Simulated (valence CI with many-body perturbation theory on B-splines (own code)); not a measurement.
## Energy levels of Cm XCII

Calculated by relativistic CI+MBPT: three valence electrons over a frozen Dirac-Fock core [He], radial functions for each j: 9 s, 9 p, 8 d, 6 f, 3 g, 1 h, with the one-electron correlation potential Σ1 (screened to all orders), the two-electron term Σ2, the three-electron term Σ3, Breit, model QED; selected single and double excitations, second order for the rest, scaled by the run's own slope (own B-spline code, finite nucleus).

The last digits are not significant, and no measured levels were compared; by estimate large intervals hold to a few tenths of a per cent, small ones and those within an open d or f shell to about a per cent.

Levels 1 to 43 of 43, with energies above the lowest level, (2s^2 2p1/2) J=1/2. "Leading %" is the weight of the configuration and term that name the level; weights of strongly mixed levels are sums over their largest components and can fall short, so below about 35 % the name and the second component can differ from the true leading terms, or belong to a minority configuration. In the jj column 3d3/2^4 stands for four electrons in 3d with j = 3/2. Lifetimes count E1, E2, E3, M1 and M2 decay at the calculated energies, and are blank where another channel may lead or the interval is too uncertain; long ones can be off by a factor of two.

| No. | Configuration | Term | J | E (× 10³ cm⁻¹) | Leading % | Second component | Lifetime | g | Leading jj |
| --- | --- | --- | --- | --- | --- | --- | --- | --- | --- |
| 1 | 2s2.2p | 2P° | 1/2 | 0.00 | 100 |  |  | 0.571 | 2s^2 2p1/2 (100 %) |
| 2 | 2s.2p2 | 4P | 1/2 | 3538.9 | 46 | 33 % 2s.2p2 2S | 18.8 ps | 1.940 | 2s 2p1/2^2 (100 %) |
| 3 | 2s2.2p | 2P° | 3/2 | 40719 | 99 |  | 702 fs | 1.270 | 2s^2 2p3/2 (99 %) |
| 4 | 2s.2p2 | 4P | 3/2 | 43224 | 89 | 8 % 2s.2p2 2D | 403 fs | 1.583 | 2s 2p1/2 2p3/2 (100 %) |
| 5 | 2s.2p2 | 2D | 5/2 | 43567 | 65 | 35 % 2s.2p2 4P | 34.3 ps | 1.264 | 2s 2p1/2 2p3/2 (100 %) |
| 6 | 2s.2p2 | 2D | 3/2 | 44479 | 60 | 39 % 2s.2p2 2P | 5.28 fs | 0.950 | 2s 2p1/2 2p3/2 (100 %) |
| 7 | 2s.2p2 | 2P | 1/2 | 44490 | 67 | 32 % 2s.2p2 4P | 5.02 fs | 1.276 | 2s 2p1/2 2p3/2 (100 %) |
| 8 | 2p3 | 2P° | 3/2 | 48080 | 49 | 27 % 2p3 2D° | 7.03 fs | 1.276 | 2p1/2^2 2p3/2 (99 %) |
| 9 | 2s.2p2 | 4P | 5/2 | 84100 | 65 | 35 % 2s.2p2 2D | 21.6 fs | 1.393 | 2s 2p3/2^2 (100 %) |
| 10 | 2s.2p2 | 2S | 1/2 | 85388 | 67 | 21 % 2s.2p2 4P | 6.52 fs | 1.896 | 2s 2p3/2^2 (100 %) |
| 11 | 2s.2p2 | 2P | 3/2 | 85395 | 57 | 33 % 2s.2p2 2D | 3.39 fs | 1.142 | 2s 2p3/2^2 (100 %) |
| 12 | 2p3 | 4S° | 3/2 | 88187 | 56 | 44 % 2p3 2D° | 3.45 fs | 1.410 | 2p1/2 2p3/2^2 (100 %) |
| 13 | 2p3 | 2D° | 5/2 | 88340 | 100 |  | 3.55 fs | 1.131 | 2p1/2 2p3/2^2 (100 %) |
| 14 | 2p3 | 2P° | 1/2 | 89056 | 100 |  | 3.33 fs | 0.571 | 2p1/2 2p3/2^2 (100 %) |
| 15 | 2p3 | 2P° | 3/2 | 129450 | 50 | 28 % 2p3 2D° | 2.30 fs | 1.265 | 2p3/2^3 (100 %) |
| 16 | 2s2.3s | 2S | 1/2 | 162460 | 98 |  | 865 as | 1.963 | 2s^2 3s (98 %) |
| 17 | 2s2.3p | 2P° | 1/2 | 163570 | 97 |  | 22.6 fs | 0.635 | 2s^2 3p1/2 (97 %) |
| 18 | 2s.2p.3s | 4P° | 1/2 | 164820 | 86 | 13 % 2s.2p.3s 2P° | 956 as | 2.342 | 2s 2p1/2 3s (99 %) |
| 19 | 2s.2p.3s | 4P° | 3/2 | 165100 | 57 | 43 % 2s.2p.3s 2P° | 875 as | 1.487 | 2s 2p1/2 3s (100 %) |
| 20 | 2s.2p.3s | 2P° | 1/2 | 165520 | 96 |  | 1.03 fs | 0.621 | 2s 2p1/2 3s (99 %) |
| 21 | 2s.2p.3p | 4D | 1/2 | 165750 | 72 | 22 % 2s.2p.3p 2P | 1.44 fs | 0.226 | 2s 2p1/2 3p1/2 (100 %) |
| 22 | 2s.2p.3p | 4D | 3/2 | 166010 | 38 | 36 % 2s.2p.3p 2D | 579 as | 1.041 | 2s 2p1/2 3p1/2 (100 %) |
| 23 | 2s.2p.3p | 4P | 1/2 | 166660 | 44 | 32 % 2s.2p.3p 2S | 992 as | 1.857 | 2s 2p1/2 3p1/2 (99 %) |
| 24 | 2p2.3s | 4P | 1/2 | 168950 | 44 | 32 % 2p2.3s 2S | 1.06 fs | 1.966 | 2p1/2^2 3s (98 %) |
| 25 | 2p2.3p | 2P° | 1/2 | 169780 | 47 | 37 % 2p2.3p 4D° | 374 as | 0.626 | 2p1/2^2 3p1/2 (98 %) |
| 26 | 2s2.3p | 2P° | 3/2 | 175600 | 99 |  | 16.6 fs | 1.306 | 2s^2 3p3/2 (99 %) |
| 27 | 2s2.3d | 2D | 3/2 | 176220 | 98 |  | 174 as | 0.772 | 2s^2 3d3/2 (98 %) |
| 28 | 2s.2p.3p | 4P | 3/2 | 177950 | 32 | 26 % 2s.2p.3p 4D | 2.37 fs | 1.375 | 2s 2p1/2 3p3/2 (100 %) |
| 29 | 2s.2p.3p | 2D | 5/2 | 178240 | 43 | 40 % 2s.2p.3p 4D | 10.1 fs | 1.281 | 2s 2p1/2 3p3/2 (99 %) |
| 30 | 2s.2p.3p | 2D | 3/2 | 178320 | 41 | 26 % 2s.2p.3p 2P | 1.09 fs | 1.220 | 2s 2p1/2 3p3/2 (100 %) |
| 31 | 2s.2p.3p | 2P | 1/2 | 178350 | 45 | 21 % 2s.2p.3p 2S | 658 as | 1.343 | 2s 2p1/2 3p3/2 (100 %) |
| 32 | 2s.2p.3d | 4F° | 3/2 | 178460 | 67 | 14 % 2s.2p.3d 2D° | 644 as | 0.580 | 2s 2p1/2 3d3/2 (100 %) |
| 33 | 2s.2p.3d | 2F° | 5/2 | 178760 | 38 | 36 % 2s.2p.3d 4F° | 1.15 fs | 0.966 | 2s 2p1/2 3d3/2 (100 %) |
| 34 | 2s.2p.3d | 2P° | 3/2 | 178920 | 30 | 26 % 2s.2p.3d 2D° | 152 as | 1.097 | 2s 2p1/2 3d3/2 (100 %) |
| 35 | 2s.2p.3d | 4D° | 1/2 | 178970 | 51 | 43 % 2s.2p.3d 2P° | 143 as | 0.452 | 2s 2p1/2 3d3/2 (100 %) |
| 36 | 2s2.3d | 2D | 5/2 | 179110 | 97 |  | 215 as | 1.176 | 2s^2 3d5/2 (97 %) |
| 37 | 2s.2p.3d | 4P° | 5/2 | 181400 | 32 | 31 % 2s.2p.3d 4D° | 213 as | 1.283 | 2s 2p1/2 3d5/2 (100 %) |
| 38 | 2s.2p.3d | 2F° | 7/2 | 181690 | 43 | 34 % 2s.2p.3d 4F° | 215 as | 1.196 | 2s 2p1/2 3d5/2 (100 %) |
| 39 | 2s.2p.3d | 2D° | 3/2 | 181740 | 21 | 19 % 2s.2p.3d 2P° | 287 as | 1.185 | 2s 2p1/2 3d5/2 (68 %) |
| 40 | 2s.2p.3d | 2F° | 5/2 | 181810 | 43 | 28 % 2s.2p.3d 2D° | 214 as | 1.070 | 2s 2p1/2 3d5/2 (100 %) |
| 41 | 2p2.3p | 2P° | 3/2 | 182080 | 22 | 13 % 2p2.3p 4D° | 454 as | 1.258 | 2p1/2^2 3p3/2 (67 %) |
| 42 | 2p2.3d | 2D | 3/2 | 182450 | 44 | 31 % 2p2.3d 4F | 1.10 fs | 0.771 | 2p1/2^2 3d3/2 (99 %) |
| 43 | 2p2.3d | 2D | 5/2 | 185400 | 38 | 17 % 2p2.3d 4D | 215 as | 1.175 | 2p1/2^2 3d5/2 (99 %) |

The ionisation energy to 2s2 1S_0 of the next ion comes out as 35201 eV (NIST: 35200 ± 300 eV (theoretical)). All 43 levels together are meant to be complete up to 185480 × 10³ cm⁻¹.

Run time: the run behind this took 18 s of wall time on one thread of Arm Neoverse N1. The host was shared with other jobs, which can slow a run.
